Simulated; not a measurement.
Question: At I, configuration [Hg] 6p5. Method: Dirac Kohn-Sham, PBEsol, spin-unpolarised, spherical densities, finite nucleus; open shells are shared between the two j in proportion to 2j + 1; Fermi nuclear charge, rms radius 5.5391 fm; computed with a radial shooting solver on a logarithmic mesh with Libxc functionals.

Spin-orbit splittings of the eigenvalues, e(l+1/2) - e(l-1/2), with zeta = 2 splitting/(2l+1) and mean radii in bohr:

shell  occ.  splitting (eV)  zeta (eV)  <r> j=l-1/2  <r> j=l+1/2
2p        6            2598       1732      0.05197      0.06126
3p        6           585.7      390.4       0.1560       0.1729
3d       10           123.2      49.29       0.1498       0.1549
4p        6           146.4      97.57       0.3633       0.3984
4d       10               ?          ?       0.4001       0.4111
4f       14           6.495      1.856       0.4150       0.4209
5p        6           29.90      19.93       0.8346       0.9206
5d       10           3.921      1.568        1.103        1.140
6p        5           2.987      1.991        2.371        2.749

Estimate the 4d splitting.

Answer: 27.30 eV (zeta = 10.92 eV).

Time and hardware: the run behind this took 0.18 s (wall time) on one thread (processor not recorded).
